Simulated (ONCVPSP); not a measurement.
## PBEsol ONCV dataset for Cs (Z = 55), scalar-relativistic all-electron reference.

ONCVPSP 4.0.1 was run on this input:

```
# ATOM AND REFERENCE CONFIGURATION
# atsym  z   nc   nv     iexc    psfile
  Cs 55.00   11    1  -116133      upf
#
#   n    l    f
    1    0    2.00
    2    0    2.00
    2    1    6.00
    3    0    2.00
    3    1    6.00
    3    2   10.00
    4    0    2.00
    4    1    6.00
    4    2   10.00
    5    0    2.00
    5    1    6.00
    6    1    1.00
#
# PSEUDOPOTENTIAL AND OPTIMIZATION
# lmax
    2
#
#   l,   rc,      ep,       ncon, nbas, qcut
    0    2.80    0.04    4    8    2.90
    1    3.70    0.00    4    9    2.50
    2    2.80    0.45    3    7    4.00
#
# LOCAL POTENTIAL
# lloc, lpopt,  rc(5),   dvloc0
    2    5    2.80    0.00
#
# VANDERBILT-KLEINMAN-BYLANDER PROJECTORs
# l, nproj, debl
    0    2    0.50
    1    1    3.40
    2    0    2.80
#
# MODEL CORE CHARGE
# icmod, fcfact, rcfact
    3    1.75    1.35
#
# LOG DERIVATIVE ANALYSIS
# epsh1, epsh2, depsh
   -2.00    5.00    0.02
#
# OUTPUT GRID
# rlmax, drl
    6.00    0.01
#
# TEST CONFIGURATIONS
# ncnf
    4
# nvcnf
#   n    l    f
    2
    6    1    0.00
    6    0    1.00
#
    2
    6    1    0.00
    6    0    0.50
#
    2
    6    1    0.00
    5    2    1.00
#
    3
    6    1    0.00
    5    2    0.50
    6    0    0.50
#
```

Command:

```bash
oncvpsp.x < Cs.dat > Cs.out
```

Output (shortened: citation, most of the input echo, consistency checks and plot data are left out):

```
ONCVPSP  (Optimized Norm-Conservinng Vanderbilt PSeudopotential)
scalar-relativistic version 4.0.1

#   n    l    f        energy (Ha)
    1    0    2.00    -1.3150489E+03
    2    0    2.00    -2.0633026E+02
    2    1    6.00    -1.8511868E+02
    3    0    2.00    -4.2924927E+01
    3    1    6.00    -3.6100010E+01
    3    2   10.00    -2.6076721E+01
    4    0    2.00    -8.1330514E+00
    4    1    6.00    -5.9504144E+00
    4    2   10.00    -2.7743912E+00
    5    0    2.00    -1.0318143E+00
    5    1    6.00    -5.4389062E-01
    6    1    1.00    -4.6993339E-02

Reference configufation results
  iterations    29
  all-electron total energy (Ha)   -7.78375536D+03

Begin loop to  construct optimized pseudo wave functions
and semi-local pseudopoentials for all angular momenta

   Wellstate for l =  0  n =  6
     eigenvalue =   0.0400
     asymptotic potential =   0.5400
     half-point radius =  5.1980

   Wellstate for l =  0  n =  7
     eigenvalue =   0.5400
     asymptotic potential =   1.0400
     half-point radius =  6.2568

Calculating optimized projector #   1

 for l=   0

    Fraction of norm inside rc  0.160381
    Optimizing pswf for qcut=   2.90 a_B^-1,  ecut=   4.19 Ha

optimize: ERROR ps0norm > uunorm, code will stop
```

The run stopped because the continuity conditions at rc already need more norm inside rc than the all-electron wave has, so norm conservation cannot be met.

The run took about 0.52 s on one core of a shared server CPU.
